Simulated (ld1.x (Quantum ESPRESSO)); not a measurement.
# PBEsol PAW dataset for Ni, scalar-relativistic all-electron reference.

Input for ld1.x (Quantum ESPRESSO) 7.5:

```
&input
   title='Ni', zed=28., rel=1, dft='PBESOL', iswitch=3,
   config='[Ar] 3d8 4s1.5 4p0.5',
   nld=3, rlderiv=1.70, eminld=-10.0, emaxld=5.0, deld=0.04
 /
 &inputp
   pseudotype=3, lpaw=.true., tm=.true., lloc=-1, rcloc=1.30,
   nlcc=.true., rcore=0.65,
   which_augfun='PSQ', rmatch_augfun_nc=.true.,
   file_pseudopw='Ni.UPF', file_wfcaegen='ae.wfc', file_wfcncgen='nc.wfc', file_beta='beta', file_chi='chi', file_wfcusgen='us.wfc'
 /
6
3S  1  0   2.00   0.00  1.05  1.40  0.0
4S  2  0   1.50   0.00  1.05  1.40  0.0
3P  2  1   6.00   0.00  1.45  1.55  0.0
4P  3  1   0.50   0.00  1.45  1.55  0.0
3D  3  2   8.00   0.00  0.75  0.80  0.0
3D  3  2   0.00   4.40  0.75  0.80  0.0
 &test
   configts(1)='3s2 3p6 3d8 4s1.5 4p0.5'
 /
```

Command:

```bash
ld1.x < Ni.in > Ni.out
```

The program printed (shortened: banner, matrices, multipoles, cross overlaps and the repeated all-electron block are left out):

```
Program LD1 v.7.5
     --------------------------- All-electron run ----------------------------

     Ni
     scalar relativistic calculation

     atomic number is 28.00
     dft =PBESOL   lsd =0 sic =0 latt =0  beta=0.20 tr2=1.0E-14
     Exchange-correlation= PBESOL
                           (   1   4  10   8   0   0   0)
     mesh =1195 r(mesh) =  98.77016 a.u. xmin = -7.00 dx = 0.01250
     1 Ry =  13.60569312 eV, c = 137.03599908

     n l     nl                  e(Ry)          e(Ha)          e(eV)
     1 0     1S 1( 2.00)      -603.0845      -301.5422     -8205.3822
     2 0     2S 1( 2.00)       -72.1642       -36.0821      -981.8440
     2 1     2P 1( 6.00)       -62.1178       -31.0589      -845.1557
     3 0     3S 1( 2.00)        -8.2182        -4.1091      -111.8142
     3 1     3P 1( 6.00)        -5.3136        -2.6568       -72.2945
     3 2     3D 1( 8.00)        -0.7286        -0.3643        -9.9137
     4 0     4S 1( 1.50)        -0.4648        -0.2324        -6.3238
     4 1     4P 1( 0.50)        -0.1241        -0.0621        -1.6889

     final scf error:  4.3E-15 reached in  29 iterations

     Etot =   -3038.306008 Ry,   -1519.153004 Ha,  -41338.259152 eV

     Ekin =    3080.167608 Ry,    1540.083804 Ha,   41907.815246 eV
     Encl =   -7293.322234 Ry,   -3646.661117 Ha,  -99230.704163 eV
     Eh   =    1298.585189 Ry,     649.292595 Ha,   17668.151582 eV
     Exc  =    -123.736571 Ry,     -61.868286 Ha,   -1683.521817 eV

     normalization and overlap integrals

     s(1S/1S) =  1.000000  <r> =   0.0541  <r2> =    0.0039  r(max) =   0.0353
     s(2S/2S) =  1.000000  <r> =   0.2451  <r2> =    0.0709  r(max) =   0.2055
     s(2P/2P) =  1.000000  <r> =   0.2154  <r2> =    0.0570  r(max) =   0.1641
     s(3S/3S) =  1.000000  <r> =   0.7407  <r2> =    0.6341  r(max) =   0.6410
     s(3P/3P) =  1.000000  <r> =   0.7791  <r2> =    0.7172  r(max) =   0.6491
     s(3D/3D) =  1.000000  <r> =   1.0056  <r2> =    1.3672  r(max) =   0.6331
     s(4S/4S) =  1.000000  <r> =   2.7527  <r2> =    8.8453  r(max) =   2.2096
     s(4P/4P) =  1.000000  <r> =   4.1520  <r2> =   20.9667  r(max) =   3.0581

     ------------------------ End of All-electron run ------------------------

     --------------------- Generating PAW atomic setup --------------------

      Generating local potential from pseudized AE potential:
      Matching radius rcloc =   1.3000

      Local pseudo, rcloc= 1.307 Estimated cut-off energy=    14.52 Ry

      Computing core charge for nlcc:

       r > 0.66 : true rho core
       r < 0.66 : rho core = a sin(br)/r    a=   1.07  b=   4.35

      Integrated core pseudo-charge :   0.18
      Wfc-us  3S rcutus= 1.409  Estimated cut-off energy=    28.14 Ry
      Wfc-us  4S rcutus= 1.409  Estimated cut-off energy=    58.13 Ry
      Wfc-us  3P rcutus= 1.557  Estimated cut-off energy=    35.77 Ry
      Wfc-us  4P rcutus= 1.557  Estimated cut-off energy=    67.91 Ry
      Wfc-us  3D rcutus= 0.793  Estimated cut-off energy=   178.97 Ry
      Wfc-us  3D rcutus= 0.793  Estimated cut-off energy=   201.12 Ry

     Required augmentation: PSQ   radius:    1.550000

     Q pseudized with Bessel functions
     Expected ecutrho=     766.8404 due to l1=  2   l2=  2

     Estimated PAW energy = -425.847825 Ryd

     ------------------- End of pseudopotential generation -------------------

     Computing logarithmic derivative in   1.71012
     Computing logarithmic derivative in   1.71012
     Computing the partial wave expansion
     R is outside the sphere for l=    0 j= 0.00
     R is outside the sphere for l=    0 j= 0.00
     R is outside the sphere for l=    1 j= 0.00
     R is outside the sphere for l=    1 j= 0.00
     R is outside the sphere for l=    2 j= 0.00
     R is outside the sphere for l=    2 j= 0.00

     ---------------------- Testing the pseudopotential ----------------------

     Ni
     scalar relativistic calculation

     atomic number is 28.00   valence charge is 18.00
     dft = SLA  PW   PSX  PSC   lsd =0 sic =0 latt =0  beta=0.20 tr2=1.0E-14
     mesh =1195 r(mesh) =  98.77016 xmin = -7.00 dx = 0.01250

     n l     nl             e AE (Ry)        e PS (Ry)    De AE-PS (Ry)
     1 0     3S   1( 2.00)       -8.21820       -8.21816       -0.00003
     2 1     3P   1( 6.00)       -5.31355       -5.31352       -0.00003
     3 2     3D   1( 8.00)       -0.72864       -0.72863       -0.00002
     2 0     4S   1( 1.50)       -0.46479       -0.46479       -0.00000
     3 1     4P   1( 0.50)       -0.12413       -0.12413       -0.00000

     eps = 2.3E-15  iter =  6

     Etot =   -3038.306008 Ry,   -1519.153004 Ha,  -41338.259152 eV
     Etotps =  -425.847849 Ry,    -212.923924 Ha,   -5793.955146 eV

     Ekin =     380.329978 Ry,     190.164989 Ha,    5174.652967 eV
     Encl =    -977.480271 Ry,    -488.740136 Ha,  -13299.296605 eV
     Ehrt =     295.039111 Ry,     147.519555 Ha,    4014.211598 eV
     Ecxc =    -123.736666 Ry,     -61.868333 Ha,   -1683.523106 eV
     (Ecc =      -0.180618 Ry,      -0.090309 Ha,      -2.457436 eV)

     ---------------------- End of pseudopotential test ----------------------
```

The ghost test of this file was not conclusive. Its overlap operator is not positive definite in a basis up to 400 Ry (lowest eigenvalue s -0.09), so the file is unfit for use: the generalised eigenproblem breaks down once the basis is large enough, and its test numbers describe a broken file.

Generation and configuration tests took about 2.1 s on one core of a shared server CPU.
